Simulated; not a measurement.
C₆H₁₅BO₃⁺, that is B(OEt)3 with one electron fewer. Total charge 1; doublet. Geometry PBE-D4/def2-SVP; atoms count from 1.

```xyz
25

B     0.2216   -0.1054   -0.4197
O    -0.3687   -0.5030    0.7584
C     0.2726   -0.6840    2.0116
C     1.4591   -1.6203    1.9659
H     0.5751    0.3327    2.3950
H    -0.5188   -1.0152    2.7196
H     1.8965   -1.7233    2.9781
H     1.1491   -2.6279    1.6208
H     2.2562   -1.2539    1.2849
O     1.3115    0.7467   -0.4423
C     1.5013    1.8624    0.3984
C     0.3038    2.7823    0.5064
H     1.7928    1.4734    1.4208
H     2.4229    2.3715    0.0381
H     0.5454    3.6345    1.1710
H     0.0399    3.1840   -0.4939
H    -0.5894    2.2691    0.9200
O    -0.2600   -0.5236   -1.6247
C    -1.4181   -1.3437   -1.7532
C    -2.2298   -0.9538   -2.9649
H    -1.0393   -2.3943   -1.8666
H    -1.9928   -1.3487   -0.7955
H    -3.0732   -1.6600   -3.0894
H    -2.6384    0.0719   -2.8479
H    -1.6195   -0.9715   -3.8907
```

Estimate the Mulliken populations from the PBE0/def2-TZVP orbitals of the program.


```json
{"atom": "B1", "charge (e)": "0.33", "spin (α − β)": "-0.07"}
{"atom": "O2", "charge (e)": "-0.19", "spin (α − β)": "0.19"}
{"atom": "C3", "charge (e)": "-0.10", "spin (α − β)": "0.02"}
{"atom": "C4", "charge (e)": "-0.38", "spin (α − β)": "0.01"}
{"atom": "H5", "charge (e)": "0.15", "spin (α − β)": "0.04"}
{"atom": "H6", "charge (e)": "0.19", "spin (α − β)": "0.02"}
{"atom": "H7", "charge (e)": "0.18", "spin (α − β)": "0.00"}
{"atom": "H8", "charge (e)": "0.17", "spin (α − β)": "0.01"}
{"atom": "H9", "charge (e)": "0.16", "spin (α − β)": "0.00"}
{"atom": "O10", "charge (e)": "-0.12", "spin (α − β)": "0.30"}
{"atom": "C11", "charge (e)": "-0.10", "spin (α − β)": "0.02"}
{"atom": "C12", "charge (e)": "-0.39", "spin (α − β)": "0.02"}
{"atom": "H13", "charge (e)": "0.17", "spin (α − β)": "0.07"}
{"atom": "H14", "charge (e)": "0.20", "spin (α − β)": "0.02"}
{"atom": "H15", "charge (e)": "0.18", "spin (α − β)": "0.00"}
{"atom": "H16", "charge (e)": "0.18", "spin (α − β)": "0.01"}
{"atom": "H17", "charge (e)": "0.15", "spin (α − β)": "0.00"}
{"atom": "O18", "charge (e)": "-0.13", "spin (α − β)": "0.22"}
{"atom": "C19", "charge (e)": "-0.09", "spin (α − β)": "0.02"}
{"atom": "C20", "charge (e)": "-0.35", "spin (α − β)": "0.01"}
{"atom": "H21", "charge (e)": "0.18", "spin (α − β)": "0.06"}
{"atom": "H22", "charge (e)": "0.15", "spin (α − β)": "0.01"}
{"atom": "H23", "charge (e)": "0.17", "spin (α − β)": "0.00"}
{"atom": "H24", "charge (e)": "0.15", "spin (α − β)": "0.01"}
{"atom": "H25", "charge (e)": "0.16", "spin (α − β)": "0.00"}
```
Mulliken values and Mayer orders depend strongly on the basis.

Where does the spin sit?

Summed by element: B -0.07, O 0.71, C 0.09, H 0.26, of 1 unpaired in all. Largest on single atoms: O10 0.30, O18 0.22, O2 0.19.

And the Mayer bond orders between bonded heavy atoms (over 0.3)?

B1–O2 1.19 (1.38 Å); B1–O10 1.16 (1.38 Å); B1–O18 1.32 (1.36 Å); O2–C3 0.92 (1.42 Å); C3–C4 1.02 (1.51 Å); O10–C11 0.94 (1.41 Å); C11–C12 1.02 (1.51 Å); O18–C19 0.88 (1.42 Å); C19–C20 1.05 (1.51 Å).
